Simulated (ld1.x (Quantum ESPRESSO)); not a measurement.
Building the TM potential for Ga (Z = 31) (LDA (PZ), fully relativistic).

```
Element                 : Ga (Z = 31)
Generator               : ld1.x (Quantum ESPRESSO) 7.5
Type                    : norm-conserving Troullier–Martins (Kleinman–Bylander form)
Functional              : LDA (PZ)
Relativity              : fully relativistic
Frozen core             : [Ar]
Valence charge          : 13
Reference configuration : 3d10 4s2 4p1
Partial waves           : 4s (bound): rc 2.05 bohr; 3d (bound): rc 0.85 bohr; 4p (bound): rc 0.75 bohr
Local potential         : the p channel
Core correction         : none
```

Open shells are filled in proportion to 2j + 1 (rel_dist='average').

All-electron outer shells of the reference configuration (LDA (PZ), scalar-relativistic, ld1.x):

```
shell  level (eV)  outermost node (bohr)  outermost maximum (bohr)
   3s     -147.43                   0.27                      0.56
   3p      -98.65                   0.24                      0.56
   3d      -19.40                      –                      0.53
   4s       -9.17                   0.81                      1.87
   4p       -2.74                   0.87                      2.53
```

Question: Does this generation succeed?

Answer: No. ld1.x (Quantum ESPRESSO) 7.5 stopped with "run_pseudo: Errors in PS-KS equation": the pseudo-atom solver did not find the valence states with the expected number of nodes, which is the usual sign of a ghost state. The 4p radius of 0.75 bohr lies inside the outermost node of the all-electron wave at 0.87 bohr. Before that it printed "Warning: n=2, l=1 expected 0 nodes, found 1".

The calculation behind this lasted 0.53 s of wall time on one thread (processor not recorded).
